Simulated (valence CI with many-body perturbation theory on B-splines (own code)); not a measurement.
# E1 transitions of Lr XXI

Level of theory: configuration interaction combined with many-body perturbation theory (CI+MBPT): five valence electrons over a frozen Dirac-Fock core [Xe] 4f14 5d10, radial functions for each j: 7 s, 7 p, 7 d, 7 f, 4 g, 2 h, with the one-electron correlation potential Σ1, the two-electron term Σ2, the three-electron term Σ3, Breit, model QED; selected CI, second order for the rest, scaled by the run's own slope (own B-spline code, finite nucleus).

No measured spectrum was set against this ion. As an estimate, terms of the open shell hold to a few per cent of their energy, and close levels can change places. Among the levels kept, up to 1500 cm⁻¹ of a level comes from second order outside the variational space, and about a tenth of that is noise between levels of different J, which matters for small intervals.

Lines 51 to 100 of 525 in falling wavelength, among levels below 35.765 eV, chosen from the strongest by gf and those to the six lowest levels. Wavelengths and rates use the calculated energies, so an error of 2000 cm⁻¹ moves a line at 674.8 Å by 1.3 % and its rate by three times that or more. Electric multipoles are in the length gauge, E1 and E2 with the static RPA response of the core. Weak lines are less certain than strong ones. Lines between different terms over intervals too small for the method are left out, as are lines whose strength nearly cancels. Where a level lies close to another of its J and parity, the split of strength between their lines is uncertain. The highest levels of a list are the least certain.

Levels are named by their leading jj configuration (3d3/2^4 stands for four electrons in 3d with j = 3/2), which in mixed levels can hold well under half, so a name can repeat and another be missing. Letters in brackets count levels of one name in rising energy.

```csv
λ vac (Å),Upper,Lower,A (s⁻¹),log gf,Branch %
674.8,(5f5/2^3 5f7/2 6s) J=5/2 [c],(5f5/2^2 5f7/2 6s^2) J=3/2 [b],1.17e+06,-3.32,15.4
673.1,(5f5/2^3 5f7/2 6s) J=5/2 [a],(5f5/2^2 5f7/2 6s^2) J=5/2 [a],1.27e+06,-3.29,28.3
670.8,(5f5/2^2 5f7/2^2 6s) J=17/2 [d],(5f7/2^3 6s^2) J=15/2,2.18e+06,-2.58,65.2
668.6,(5f5/2 5f7/2^3 6s) J=1/2,(5f7/2^3 6s^2) J=3/2,3.90e+06,-3.28,17.6
665.7,(5f5/2 5f7/2^3 6s) J=11/2 [a],(5f5/2 5f7/2^2 6s^2) J=9/2 [c],2.26e+06,-2.75,2.1
664.8,(5f5/2^2 5f7/2^2 6s) J=9/2 [e],(5f5/2 5f7/2^2 6s^2) J=7/2 [b],8.31e+05,-3.26,6.1
664.4,(5f5/2^3 5f7/2 6s) J=7/2 [e],(5f5/2 5f7/2^2 6s^2) J=9/2 [b],1.12e+06,-3.23,8.9
663.6,(5f5/2^2 5f7/2^2 6s) J=5/2 [i],(5f5/2 5f7/2^2 6s^2) J=7/2 [d],2.16e+06,-3.07,6.9
660.6,(5f5/2^3 5f7/2 6s) J=9/2 [c],(5f5/2^2 5f7/2 6s^2) J=9/2 [b],1.18e+06,-3.11,16.6
660.6,(5f5/2 5f7/2^3 6s) J=5/2 [c],(5f7/2^3 6s^2) J=5/2,2.06e+06,-3.09,3.1
660.1,(5f5/2^3 5f7/2 6s) J=7/2 [b],(5f5/2^2 5f7/2 6s^2) J=5/2 [a],1.43e+06,-3.13,31.0
660.0,(5f5/2^3 5f7/2 6s) J=7/2 [d],(5f5/2 5f7/2^2 6s^2) J=9/2 [a],9.81e+05,-3.29,4.3
656.8,(5f5/2^2 5f7/2^2 6s) J=7/2 [i],(5f7/2^3 6s^2) J=9/2,9.67e+05,-3.30,3.7
653.6,(5f5/2 5f7/2^3 6s) J=9/2 [a],(5f5/2 5f7/2^2 6s^2) J=7/2 [c],9.20e+05,-3.23,2.3
653.5,(5f5/2^3 5f7/2 6s) J=13/2 [c],(5f5/2 5f7/2^2 6s^2) J=13/2 [a],5.35e+05,-3.32,12.9
648.7,(5f5/2^2 5f7/2^2 6s) J=15/2 [a],(5f5/2 5f7/2^2 6s^2) J=13/2 [a],4.97e+05,-3.30,23.2
648.0,(5f5/2^3 5f7/2 6s) J=15/2 [b],(5f5/2^2 5f7/2 6s^2) J=15/2,1.21e+06,-2.91,50.5
648.0,(5f5/2^4 6s) J=3/2,(5f5/2^3 6s^2) J=3/2,3.59e+06,-3.04,54.6
647.9,(5f5/2^2 5f7/2^2 6s) J=7/2 [d],(5f5/2 5f7/2^2 6s^2) J=7/2 [b],1.55e+06,-3.11,21.4
645.7,(5f5/2^2 5f7/2^2 6s) J=7/2 [k],(5f5/2 5f7/2^2 6s^2) J=7/2 [d],1.69e+06,-3.07,0.4
645.3,(5f5/2^2 5f7/2^2 6s) J=11/2 [i],(5f7/2^3 6s^2) J=9/2,9.43e+05,-3.15,1.0
645.0,(5f5/2^3 5f7/2 6s) J=9/2 [c],(5f5/2^2 5f7/2 6s^2) J=11/2 [b],3.61e+06,-2.65,50.8
644.8,(5f5/2 5f7/2^3 6s) J=13/2 [c],(5f7/2^3 6s^2) J=11/2,5.54e+05,-3.32,4.2
640.5,(5f5/2^2 5f7/2^2 6s) J=11/2 [a],(5f5/2^2 5f7/2 6s^2) J=9/2 [b],6.96e+05,-3.29,33.1
638.4,(5f5/2 5f7/2^3 6s) J=11/2 [b],(5f5/2 5f7/2^2 6s^2) J=9/2 [c],6.56e+05,-3.32,2.8
638.1,(5f5/2^2 5f7/2^2 6s) J=11/2 [c],(5f5/2 5f7/2^2 6s^2) J=9/2 [a],6.92e+05,-3.30,11.7
636.7,(5f5/2^2 5f7/2^2 6s) J=9/2 [a],(5f5/2^2 5f7/2 6s^2) J=7/2 [b],1.76e+06,-2.97,35.9
635.1,(5f5/2^2 5f7/2^2 6s) J=7/2 [e],(5f5/2 5f7/2^2 6s^2) J=9/2 [b],1.36e+06,-3.18,10.8
633.9,(5f5/2^4 6s) J=5/2,(5f5/2^3 6s^2) J=3/2,6.41e+06,-2.63,71.3
633.4,(5f5/2^3 5f7/2 6s) J=11/2 [b],(5f5/2^2 5f7/2 6s^2) J=13/2,1.76e+05,-3.90,11.5
633.1,(5f5/2^2 5f7/2^2 6s) J=9/2 [g],(5f5/2 5f7/2^2 6s^2) J=7/2 [b],1.06e+06,-3.20,0.9
632.1,(5f5/2^2 5f7/2^2 6s) J=17/2 [d],(5f5/2 5f7/2^2 6s^2) J=17/2,5.48e+05,-3.23,16.4
632.0,(5f5/2 5f7/2^3 6s) J=7/2 [b],(5f5/2 5f7/2^2 6s^2) J=7/2 [c],1.15e+06,-3.26,6.2
631.2,(5f5/2 5f7/2^3 6s) J=9/2 [c],(5f5/2 5f7/2^2 6s^2) J=9/2 [c],1.56e+06,-3.03,4.1
629.7,(5f5/2^2 5f7/2^2 6s) J=11/2 [b],(5f5/2^2 5f7/2 6s^2) J=9/2 [b],9.11e+05,-3.19,36.7
629.3,(5f5/2^2 5f7/2^2 6s) J=11/2 [f],(5f5/2 5f7/2^2 6s^2) J=13/2 [b],7.52e+05,-3.27,6.3
627.5,(5f5/2^2 5f7/2^2 6s) J=9/2 [b],(5f5/2^2 5f7/2 6s^2) J=9/2 [b],2.49e+06,-2.83,34.1
625.5,(5f5/2^3 5f7/2 6s) J=9/2 [b],(5f5/2^2 5f7/2 6s^2) J=9/2 [a],2.00e+05,-3.93,10.1
624.2,(5f5/2^2 5f7/2^2 6s) J=19/2 [b],(5f5/2 5f7/2^2 6s^2) J=17/2,4.95e+05,-3.24,100.0
620.5,(5f5/2^2 5f7/2^2 6s) J=13/2 [c],(5f5/2 5f7/2^2 6s^2) J=11/2 [a],1.81e+06,-2.83,33.2
620.1,(5f5/2^3 5f7/2 6s) J=7/2 [d],(5f5/2^2 5f7/2 6s^2) J=9/2 [b],6.41e+06,-2.53,27.8
620.0,(5f5/2^2 5f7/2^2 6s) J=13/2 [f],(5f5/2 5f7/2^2 6s^2) J=13/2 [b],7.87e+05,-3.20,6.5
619.8,(5f5/2^2 5f7/2^2 6s) J=11/2 [g],(5f5/2 5f7/2^2 6s^2) J=13/2 [b],7.73e+05,-3.27,3.3
619.3,(5f5/2^2 5f7/2^2 6s) J=9/2 [c],(5f5/2^2 5f7/2 6s^2) J=9/2 [b],2.97e+06,-2.77,36.5
618.2,(5f5/2^2 5f7/2^2 6s) J=17/2 [b],(5f5/2 5f7/2^2 6s^2) J=15/2,6.52e+05,-3.17,15.2
618.0,(5f5/2^3 5f7/2 6s) J=11/2 [b],(5f5/2^2 5f7/2 6s^2) J=9/2 [a],4.40e+05,-3.52,28.8
617.6,(5f5/2^3 5f7/2 6s) J=7/2 [c],(5f5/2^2 5f7/2 6s^2) J=5/2 [a],2.22e+06,-2.99,56.7
617.0,(5f5/2 5f7/2^3 6s) J=5/2 [c],(5f5/2 5f7/2^2 6s^2) J=7/2 [d],3.72e+06,-2.89,5.6
615.9,(5f5/2 5f7/2^3 6s) J=7/2 [c],(5f5/2 5f7/2^2 6s^2) J=7/2 [d],1.18e+06,-3.27,0.2
615.0,(5f5/2^3 5f7/2 6s) J=9/2 [c],(5f5/2^2 5f7/2 6s^2) J=7/2 [b],9.33e+05,-3.28,13.1
```

Problem. How does gf follow from A for the line at 617.0 Å?

Solution. gf = 1.4992 × (2J+1)_upper × A / σ², with σ = 162077 cm⁻¹ and 2J+1 = 6: gf = 0.00127.

Run time: the run behind this took 30 min on one thread of Intel Xeon at 2.3 GHz. The host was shared with other jobs, which can slow a run.
